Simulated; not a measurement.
Species: Mt. Configuration: [Rn] 5f13 6d8 7s1 7p1 (a chosen configuration; the ground configuration is not known). Calculated with a radial shooting solver on a logarithmic mesh with Libxc functionals: scalar-relativistic Kohn-Sham, SCAN, spin-polarised, spherical densities, finite nucleus; open shells are filled with parallel spins first (spin-orbit coupling, left out, can overturn this in heavy ions); meta-GGA in the generalised Kohn-Sham scheme; Fermi nuclear charge, rms radius 6.02 fm (estimated from 0.836 A^(1/3) + 0.57 fm).

Radial electron density D(r) = 4 pi r^2 rho(r):

```
   r/bohr * D(r) (the largest magnitude, 222, reaches the edge; | marks zero)
 0.002013 |                          *
 0.002794 |                                 *
 0.003879 |                                      *
 0.005342 |                                         *
 0.007415 |                                        *
  0.01029 |                                    *
  0.01429 |                                   *
  0.01984 |                                          *
  0.02754 |                                                     *
  0.03823 |                                                     *
  0.05264 |                                            *
  0.07308 |                                                *
   0.1014 |                                                      *
   0.1408 |                                       *
   0.1955 |                                        *
   0.2714 |                                    *
   0.3767 |                 *
   0.5188 |                *
   0.7202 |           *
   0.9998 |     *
    1.388 |  *
    1.927 | *
    2.675 |*
    3.713 *
    5.113 *
    7.098 *
    9.853 *
    13.68 *
```

D(r) has 5 maxima, at r = 0.00569, 0.0326, 0.0944, 0.222, 0.511 bohr, and minima at 0.0129, 0.0579, 0.161, 0.428 bohr, inside which lie 1.78, 10.60, 30.31, 62.84 electrons.

Time and hardware: the run behind this took 0.33 s on one thread (processor not recorded).
